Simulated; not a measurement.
Results of a calculation; reference values are marked as such.
Rn4+, configuration [Hg] 6p2.

Level of theory: Dirac Kohn-Sham, BLYP, spin-unpolarised, spherical densities, finite nucleus; open shells fill j = l - 1/2 first; Fermi nuclear charge, rms radius 5.6915 fm (a radial shooting solver on a logarithmic mesh with Libxc functionals).

Energy parts (eV):
| part | energy |
|---|---|
| total | -642451.42 |
| kinetic | 761087.80 |
| electron-nucleus | -1633181.94 |
| Hartree | 241182.74 |
| exchange-correlation | -11540.02 |

Orbitals (lengths in bohr, moments of r in powers of bohr):
orbital  occ.  eigenvalue (eV)       <r^4>
1s1/2       2        -98406.80   2.787e-07
2s1/2       2        -17938.76  0.00003908
2p1/2       2        -17271.61  0.00002274
2p3/2       4        -14520.42  0.00003890
3s1/2       2        -4430.704    0.001400
3p1/2       2        -4125.649    0.001201
3p3/2       4        -3503.438    0.001779
3d3/2       4        -3004.306    0.001149
3d5/2       6        -2874.013    0.001290
4s1/2       2        -1088.094     0.02969
4p1/2       2        -953.2157     0.03081
4p3/2       4        -796.7748     0.04453
4d3/2       4        -577.5341     0.04927
4d5/2       6        -548.3852     0.05479
4f5/2       6        -262.1668     0.07003
4f7/2       8        -255.1213     0.07397
5s1/2       2        -242.8637      0.6219
5p1/2       2        -193.8653      0.7917
5p3/2       4        -161.0295       1.175
5d3/2       4         -90.5047       2.465
5d5/2       6         -86.0155       2.793
6s1/2       2         -60.8901       16.66
6p1/2       2         -47.8670       26.91
6p3/2       0         -42.6777       38.90

The highest occupied level is 6p1/2 at -47.867 eV. The density falls to 0.001 e/bohr^3 at r = 3.46 bohr. Summed over all electrons, <r^2> = 41.35 bohr^2, which gives a Langevin (diamagnetic) susceptibility term of -32.8 x 10^-6 cm^3/mol.

The calculation behind this took 0.18 s of wall time on one thread (processor not recorded).
